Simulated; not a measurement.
C$_{2}$H$_{7}$Al$_{2}$NO at its PBE0-D4/def2-TZVP geometry, where that method's forces vanish. The species carries charge 0 and has multiplicity 1. The bonds changed during the relaxation, so this is another structure than the one it started from.

```xyz
13

Al    0.4457    0.8990   -2.3902
N    -0.6890    0.4873   -0.9819
C    -0.4038   -0.0206    0.1875
Al   -0.9484   -0.7092    2.0816
C     0.9864   -0.3792    0.6189
O     0.8320   -0.8758    1.9056
H     1.9781    0.6223   -2.2057
H    -0.3079    1.4959   -3.6357
H    -1.6815    0.6688   -1.1044
H    -1.4753    0.4743    3.0220
H    -1.8120   -2.0549    2.0039
H     1.6461    0.5095    0.5760
H     1.4296   -1.1174   -0.0778
```

What forces (eV/Å) does r2SCAN-D4/def2-TZVPP give on these atoms? (An estimate is asked.)

The calculation gave: 
```
Al1  0.021  0.016 -0.045
N2  -0.003  0.132 -0.332
C3  -0.091 -0.123  0.341
Al4 -0.008  0.029 -0.071
C5   0.007  0.070 -0.180
O6   0.056 -0.135  0.319
H7  -0.032  0.006 -0.005
H8   0.020 -0.012  0.023
H9  -0.054  0.010 -0.006
H10  0.002 -0.022 -0.005
H11  0.007  0.018  0.012
H12  0.040  0.030 -0.016
H13  0.034 -0.019 -0.036
```

Wall-clock times of runs on this molecule (13 atoms): PBE0-D4/def2-TZVPP single point, 2.8 s; r2SCAN-D4/def2-TZVPP single point, 3.9 s; PBE0-D4/def2-TZVP relaxation, 77 s; PBE0-D4/def2-TZVP vibrational analysis, 2.7 min. They ran on 4 threads of Intel Xeon 6975P-C. The hosts were shared, and the program was a development build.
